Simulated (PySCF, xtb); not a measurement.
C4H8BF, SMILES CB(C)/C=C\F. One conformer was computed; it need not be the lowest.

Harmonic wavenumbers (cm⁻¹) from GFN2-xTB run with xtb at its own minimum, in rising order: 33, 68, 117, 155, 230, 289, 304, 442, 612, 686, 729, 771, 867, 869, 881, 919, 1017, 1141, 1193, 1232, 1325, 1382, 1387, 1476, 1482, 1492, 1497, 1656, 2989, 2995, 3029, 3032, 3033, 3036, 3038, 3056.

Task: What does PBE-D3(BJ)/def2-SVP run with PySCF 2.14.0 give at its own minimum? (An estimate is asked for; the answer gives what the named calculation found.)

Result: 36, 60, 100, 174, 260, 300, 320, 450, 612, 648, 723, 797, 816, 843, 893, 946, 1013, 1103, 1165, 1232, 1256, 1276, 1356, 1372, 1384, 1390, 1396, 1637, 2943, 2956, 3019, 3032, 3066, 3071, 3072, 3094. Paired by order, the mean absolute difference is 34 cm⁻¹ and the zero-point energies are 69.3 and 68.3 kcal/mol.
